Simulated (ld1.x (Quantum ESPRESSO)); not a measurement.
**Scattering properties, PAW potential for Np (Z = 93)**

- Element: Np
- Generator: ld1.x (Quantum ESPRESSO) 7.5
- Type: PAW
- Functional: LDA (PZ)
- Relativity: scalar-relativistic
- Frozen core: [Xe] 4f14
- Valence charge: 25
- Reference configuration: 5d10 5f3 6s2 6p6 6d2 7s2 7p0
- Partial waves: 6s (bound): rcut 1.80, rcutus 1.95 bohr; 7s (bound): rcut 1.80, rcutus 1.95 bohr; 6p (bound): rcut 2.25, rcutus 2.60 bohr; 7p (bound, empty): rcut 2.25, rcutus 2.60 bohr; 5d (bound): rcut 1.20, rcutus 1.55 bohr; 6d (bound): rcut 1.20, rcutus 1.55 bohr; 5f (bound): rcut 1.55, rcutus 1.90 bohr; 5f channel at 4.05 Ry: rcut 1.55, rcutus 1.90 bohr
- Local potential: all-electron potential smoothed inside 1.95 bohr (lloc = -1)
- Core correction: Bessel-smoothed model core inside 1.05 bohr
- Augmentation charge: BESSEL, radius 1.20 bohr

The phase is arctan(r·u′/u) with u = r·R(r), unwrapped; energies in Ry, scanned from -10 to 5 Ry. A pole is an energy at which the radial function vanishes at the test radius. The pseudo phase is shifted by a multiple of π to meet the all-electron one at the reference energy, and phase errors are pseudo minus all-electron; the curves can meet again beyond the range given. Levels narrower than the energy grid can be missing from the lists of poles.

Problem. For each channel, where are the poles, and over which energies does the pseudopotential scatter like the atom?

Solution.

```csv
channel,radius (bohr),reference energy (Ry),"poles, all-electron","poles, pseudo",unbroken range about the reference energy with phases within 0.05 rad,phase error 1 Ry above the reference energy (rad)
s,2.85,-0.36,"-3.82, 2.95","-3.82, 2.43, 3.62",below 2.5,-0.005
p,2.85,-0.10,"-1.63, 4.99","-1.63, 4.54",the whole range,-0.004
d,2.85,-0.24,0.97,0.97,below 3.6,+0.000
f,2.85,-0.56,"-0.45, 4.31","-0.45, 4.31",the whole range,+0.004
```

The ghost test of this file was not conclusive. Its overlap operator is not positive definite in a basis up to 400 Ry (lowest eigenvalue p -0.01), so the file is unfit for use: the generalised eigenproblem breaks down once the basis is large enough, and its test numbers describe a broken file.

Phases in the s channel:

```
E (Ry)  all-electron  pseudo
-10.00         1.452   1.452
 -9.52         1.448   1.448
 -9.04         1.444   1.444
 -8.56         1.440   1.440
 -8.08         1.435   1.435
 -7.60         1.430   1.430
 -7.12         1.424   1.424
 -6.64         1.416   1.416
 -6.16         1.408   1.408
 -5.68         1.397   1.397
 -5.20         1.381   1.381
 -4.72         1.356   1.356
 -4.24         1.272   1.272
 -3.76        -1.632  -1.632
 -3.28        -1.746  -1.746
 -2.80        -1.786  -1.786
 -2.32        -1.825  -1.825
 -1.84        -1.875  -1.875
 -1.36        -1.950  -1.950
 -0.88        -2.087  -2.087
 -0.40        -2.405  -2.405
  0.08        -3.265  -3.266
  0.56        -4.104  -4.109
  1.04        -4.413  -4.419
  1.52        -4.548  -4.557
  2.00        -4.624  -4.641
  2.48        -4.675  -4.723
  2.96        -4.713  -7.646
  3.44        -4.745  -7.835
  3.92        -4.776  -7.878
  4.40        -4.808  -7.910
  4.88        -4.844  -7.940
```

Time and hardware: the calculation behind this needed 3.3 s on one thread (processor not recorded).
